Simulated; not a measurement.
`F[SiH2]C[SiH](F)F` + `C=N` → `C=N[SiH](F)F` + `C[SiH2]F` at 500 K and 1 bar (ligand exchange at the Si–C bond).

Isolated molecules relaxed with PBE0-D4/def2-TZVP; ΔE leaves out vibrations. CCSD(T)/CBS adds triple-zeta CCSD(T) − MP2 to the extrapolated MP2 energy (def2 sets, frozen cores). This one scheme is used for every species. Each species was taken in one conformer, which may not be the lowest.

| species | CCSD(T)/CBS energy (Eh) | H − E (kJ/mol) | S (J/(mol·K)) |
| --- | --- | --- | --- |
| `F[SiH2]C[SiH](F)F` | -918.82142 | 217.4 | 466.1 |
| `C=N` | -94.52360 | 124.2 | 249.5 |
| `C=N[SiH](F)F` | -583.35600 | 159.5 | 376.0 |
| `C[SiH2]F` | -430.00374 | 180.6 | 331.4 |

H − E and S are ideal-gas, rigid-rotor, harmonic terms from PBE0-D4/def2-TZVP, for one conformer and one mirror image of each species. 1 Eh = 2625.50 kJ/mol, R = 8.31446 J/(mol·K).

Question: By hand: ΔE, ΔH, ΔS and ΔG.

Answer: ΔE = (-583.35600) + (-430.00374) − (-918.82142) − (-94.52360) = -0.01472 Eh = -38.6 kJ/mol. Δ(H − E) = 159.5 + 180.6 − 217.4 − 124.2 = -1.5, so ΔH = -40.1 kJ/mol. ΔS = 376.0 + 331.4 − 466.1 − 249.5 = -8.2 J/(mol·K). ΔG = -40.1 − 500 × (-8.2)/1000 = -36.0 kJ/mol.

Question: By hand: the equilibrium constant, and the temperature at which ΔG would vanish if ΔH and ΔS stayed fixed.

Answer: log₁₀ K = −ΔG/(RT ln 10) = 3.8. ΔG = 0 at ΔH/ΔS = 4890 K, far beyond where these terms or the molecules hold.

The number of gas molecules stays the same, so ΔS is small and ΔH decides. A doubt of 5 kJ/mol in ΔE shifts log₁₀ K by 0.5 here. Other conformers and mirror images would add mixing entropy, several J/(mol·K) or more a flexible species. Modes under 60 cm⁻¹, often nearly free rotors, make the harmonic entropy too high. These are equilibria of isolated gas molecules and say nothing of rates. Largest T1 diagnostic: 0.013 (customary marks: 0.02 for closed shells, 0.045 for open ones).

Wall-clock times of runs on species here (5 to 11 atoms): PBE0-D4/def2-TZVP relaxation (4 runs), 8.5 to 40 s each; PBE0-D4/def2-TZVP vibrational analysis (4 runs), 11 s to 2.6 min each. They ran on 2 to 4 threads of various AMD EPYC, Arm Neoverse and Intel Xeon processors (where recorded). Some hosts were shared with other jobs. The program was a development build.
